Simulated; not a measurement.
Someone proposes this structure and relaxes it. W(O)2(OH)2, start shape: trigonal monopyramidal.

```xyz
7

W     -0.4595    -0.0333    -0.6924
O     -1.3071    -1.5013    -0.6924
O     -1.3071     1.4348    -0.6924
O      1.4054    -0.0333    -0.6924
H      2.3357     0.1552    -0.5069
O     -0.4595    -0.0333     1.1713
H     -0.2079     0.0113     2.1053
```
Charge 0, spin multiplicity 3.

What does the optimisation end at, by PBE-D3(BJ)/def2-TZVP with def2 ECPs, unrestricted?

After 14 energy evaluations the energy has fallen by 46.0 kcal/mol and the intended bonds are there, in a shape that is four-coordinate with largest angles of 114° and 114°. The end point (C2v): minimum.

Final distances W1–O2 1.797 Å, W1–O3 1.797 Å, W1–O4 1.921 Å, W1–O6 1.921 Å; angles at W1 90, 110, 114, 114, 114, 114°.

Another start of this set ends 4.19 kcal/mol lower at this level (four-coordinate with largest angles of 136° and 136°; that end against this one: sorted bond angles differing by up to 22°; H–O–W–O torsions 18/82/137° against 0/116°; C2). At the end point <S²> = 2.01. Spin–orbit coupling is left out, which matters for heavy atoms. The multiplicity was held at 3; other spin states were not compared, and one may lie lower. Bonds are judged by distance (1.2 times the sum of covalent radii, 1.32 for bridging hydrogen, 1.5 where pieces are held stiffly; atoms across a flat four-ring of two O, N, S or halogen bridges, and doubly bridged s-block atoms, are not joined).
